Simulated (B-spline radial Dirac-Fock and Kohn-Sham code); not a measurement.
Electron momentum distribution of Am⁵⁴⁺: Compton profiles

System: americium as Am⁵⁴⁺ in the configuration [Kr] 4d5.

The run's input, task.json:

```json
{"items": [{
  "Z": 95,
  "q": 54,
  "cfg": [[1, 0, 2], [2, 0, 2], [2, 1, 6], [3, 0, 2], [3, 1, 6], [3, 2, 10], [4, 0, 2], [4, 1, 6], [4, 2, 5]],
  "A": 243,
  "rrms": 5.9048,
  "do": ["scatter"],
  "s": [0.0, 0.05, 0.1, 0.15, 0.2, 0.25, 0.3, 0.35, 0.4, 0.45, 0.5, 0.6, 0.7, 0.8, 0.9, 1.0, 1.1, 1.2, 1.4, 1.6, 1.8, 2.0, 2.5, 3.0, 3.5, 4.0, 5.0, 6.0],
  "pz": [0, 0.1, 0.2, 0.3, 0.4, 0.5, 0.6, 0.8, 1.0, 1.2, 1.4, 1.6, 1.8, 2.0, 2.5, 3.0, 4.0, 5.0, 7.0, 10.0, 15.0, 20.0, 30.0, 40.0, 60.0, 100.0],
  "hv_scatter": [1000, 2000, 5000, 20000, 100000, 200000, 500000, 1000000]
}]}
```

Launch: `python xray_run.py task.json out`

Level of theory: the impulse approximation on Dirac-Fock densities; a B-spline atomic structure program. pz is in atomic units of momentum; subshell profiles are per electron, for a selection of subshells; open shells are spread over both j values by their weights.

```
 pz   J total   J 2p1/2   J 3d5/2   J 4p3/2   J 4d5/2
  0     1.511    0.0121    0.0237    0.0653    0.0485
0.6     1.506    0.0121    0.0237    0.0653    0.0485
0.8     1.503    0.0121    0.0237    0.0653    0.0485
  1     1.499    0.0121    0.0237    0.0653    0.0485
1.2     1.493    0.0121    0.0237    0.0652    0.0485
1.4     1.487    0.0121    0.0237    0.0651    0.0485
1.6     1.480    0.0121    0.0237    0.0649    0.0485
1.8     1.472    0.0121    0.0237    0.0647    0.0485
  2     1.462    0.0121    0.0237    0.0644    0.0485
2.5     1.435    0.0121    0.0237    0.0632    0.0484
  3     1.401    0.0121    0.0237    0.0613    0.0483
  4     1.315    0.0121    0.0237    0.0551    0.0475
  5     1.211    0.0121    0.0236    0.0458    0.0456
  7    0.9808    0.0121    0.0234    0.0251    0.0369
 10    0.6968    0.0120    0.0223   0.00838    0.0182
 15    0.4382    0.0115    0.0176   0.00626   0.00371
 20    0.2843    0.0106    0.0114   0.00296   0.00295
 30    0.1256   0.00792   0.00331  0.000499   0.00145
 40   0.06284   0.00517  0.000850  0.000446  0.000407
 60   0.02117   0.00187  6.80e-05  0.000151  3.27e-05
100  0.005123  0.000278  1.39e-06  1.18e-05    < 1e-6
```

J(0) = 1.511. The 4p3/2 subshell gives the largest part, 17 %.

Mean momentum ⟨p⟩ by subshell (a.u.): 1s1/2 119, 2s1/2 42.1, 2p1/2 54.5, 2p3/2 43.0, 3s1/2 21.1, 3p1/2 25.0, 3p3/2 21.7, 3d3/2 25.9, 3d5/2 24.9, 4s1/2 12.6, 4p1/2 14.2, 4p3/2 12.9, 4d3/2 14.7, 4d5/2 14.3.

Values without a named source are computed, but for edge energies of neutral atoms, which are taken from tables.
